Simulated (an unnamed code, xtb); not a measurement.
Species: Si$_{2}$H$_{4}$ (charge 0, singlet). SMILES: [SiH][SiH3]

Atoms: Si1, H2, Si3, H4, H5, H6. Bonds: Si1-H2, Si1-Si3, Si3-H4, Si3-H5, Si3-H6.

Optimised bond lengths (Å) and angles (degrees) at several levels: GFN-FF with xtb; PBE/def2-TZVP with the unnamed code; PBE0/def2-TZVP with the unnamed code; wB97X-V/def2-TZVP with the unnamed code; MP2/def2-TZVP with the unnamed code.

| coordinate | GFN-FF | PBE/def2-TZVP | PBE0/def2-TZVP | wB97X-V/def2-TZVP | MP2/def2-TZVP |
|---|---|---|---|---|---|
| Si1-H2 | 1.426 | 1.540 | 1.527 | 1.521 | 1.515 |
| Si1-Si3 | 2.289 | 2.395 | 2.385 | 2.383 | 2.395 |
| Si3-H4 | 1.455 | 1.504 | 1.494 | 1.490 | 1.485 |
| Si3-H6 | 1.454 | 1.498 | 1.489 | 1.487 | 1.481 |
| H2-Si1-Si3 | 94.0 | 86.8 | 87.6 | 88.6 | 88.7 |
| Si1-Si3-H4 | 119.9 | 109.3 | 109.1 | 109.2 | 109.2 |
